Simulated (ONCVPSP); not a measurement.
# An all-electron radial function and its pseudo partner (Ra)

Columns: radius, all-electron u(r) and pseudo u(r) of the 6p shell (level -16.60 eV) of radium in the configuration [Xe] 4f14 5d10 6s2 6p6 7s2; PBEsol, scalar-relativistic, ONCV scheme, ONCVPSP 4.0.1.

```tsv
r (bohr)	all-electron	pseudo
0.195	0.0658	0.0232
0.390	0.0880	0.0897
0.585	-0.3791	0.1908
0.780	-0.3374	0.3133
0.975	-0.0061	0.4418
1.170	0.3433	0.5612
1.365	0.6002	0.6585
1.560	0.7487	0.7249
1.755	0.8079	0.7565
1.950	0.8037	0.7545
2.145	0.7595	0.7236
2.340	0.6930	0.6713
2.535	0.6169	0.6058
2.730	0.5393	0.5345
2.925	0.4651	0.4634
3.120	0.3970	0.3966
3.315	0.3363	0.3362
3.510	0.2832	0.2832
3.705	0.2374	0.2374
3.900	0.1983	0.1983
4.095	0.1651	0.1651
4.290	0.1371	0.1371
4.485	0.1136	0.1136
4.680	0.0939	0.0939
4.875	0.0775	0.0775
5.070	0.0639	0.0639
```

Task: How many radial nodes do the two functions have?

Result: The all-electron 6p function has n − l − 1 = 4 (the table is too coarse to show those close to the nucleus); the pseudo-wave has 0, since the states of the same l below it are removed with the core.

Task: At about which radius was the pseudo-wave matched?

Result: 3.55 bohr. The columns agree to 0.0005 from 3.12 bohr on; several derivatives are matched, so the curves merge somewhat inside the radius.

Task: Is the pseudo-wave norm-conserving?

Result: Yes: the ONCV scheme keeps the norm inside the radius equal to the all-electron one, which fixes the energy derivative of the logarithmic derivative at the level.

The ONCVPSP run behind this took 4.4 s on one thread (processor not recorded).
